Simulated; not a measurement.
Basis sets compared for trans-Cu(NH3)2(malonaldehydate)2 (C6H12CuN2O4). Total charge 0; doublet. Geometry PBE-D4/def2-SVP. The program on 2 threads of AMD EPYC 7R13 on a shared host and a share (18 GiB) of an NVIDIA H100 80GB HBM3; times are rough, and most runs start from earlier orbitals.

```csv
atom,x (Å),y (Å),z (Å)
Cu1,-0.0004,0.0010,0.0000
N2,-2.1183,-0.1472,-0.9334
H3,-2.1701,0.0897,-1.9330
H4,-2.7747,0.4778,-0.4477
H5,-2.4870,-1.1022,-0.8371
N6,2.1180,0.1449,0.9330
H7,2.1675,-0.0827,1.9349
H8,2.4959,1.0953,0.8274
H9,2.7685,-0.4910,0.4538
O10,-0.2691,-1.7969,0.9252
C11,-0.5952,-1.8944,2.1439
C12,-0.9244,-0.8615,3.0496
C13,-1.0029,0.5047,2.6986
O14,-0.7523,1.0451,1.5822
H15,-0.6355,-2.9361,2.5584
H16,-1.1877,-1.1443,4.0793
H17,-1.3375,1.1982,3.5145
O18,0.2685,1.7984,-0.9251
C19,0.5948,1.8962,-2.1436
C20,0.9245,0.8635,-3.0493
C21,1.0029,-0.5028,-2.6984
O22,0.7525,-1.0432,-1.5820
H23,0.6355,2.9373,-2.5579
H24,1.1880,1.1465,-4.0789
H25,1.3383,-1.1962,-3.5141
```

Single mean-field runs in def2-TZVP are fitted with def2-universal-jkfit. No other spin state of charge 0 was run.

Binding counts from free atoms (Cu doublet, N quartet, H doublet, O triplet, C triplet) in the same basis, without a counterpoise term.

```csv
level,functions,energy (Eh),HOMO (eV),LUMO (eV),binding per atom (eV),wall time
PBE-D4/def2-SVP,259,-2285.1785,-3.73,-3.33,4.49,2.8 s
PBE0-D4/def2-SVP,259,-2285.1902,-6.11,-1.94,4.33,3.8 s
```

Question: Estimate the rows for PBE-D4/def2-TZVP (with forces), PBE0-D4/def2-TZVP (with forces).

Answer: 
| level | functions | energy (Eh) | HOMO (eV) | LUMO (eV) | binding per atom (eV) | wall time |
| --- | --- | --- | --- | --- | --- | --- |
| PBE-D4/def2-TZVP (with forces) | 489 | -2286.1513 | -4.01 | -3.53 | 4.39 | 6.5 s |
| PBE0-D4/def2-TZVP (with forces) | 489 | -2286.1486 | -6.27 | -1.97 | 4.24 | 7.5 s |
